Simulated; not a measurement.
The gradient vanishes at this geometry of [GaF(CH3)]+ (point group C3v).

```xyz
6

Ga     1.0998     0.0000    -0.3612
F      2.7143     0.0000    -0.8914
C     -0.7252     0.0000     0.2382
H     -1.3575     0.0000    -0.6602
H     -0.8657    -0.9100     0.8373
H     -0.8657     0.9100     0.8373
```
Charge +1, spin multiplicity 1.

Task: A frequency calculation with PBE-D3(BJ)/def2-TZVP, restricted follows. What does it show?

Result: Minimum. Harmonic wavenumbers (cm⁻¹): 141, 141, 538, 787, 806, 806 (the lowest ones). The finite-difference Hessian keeps the D3 coordination weights fixed.
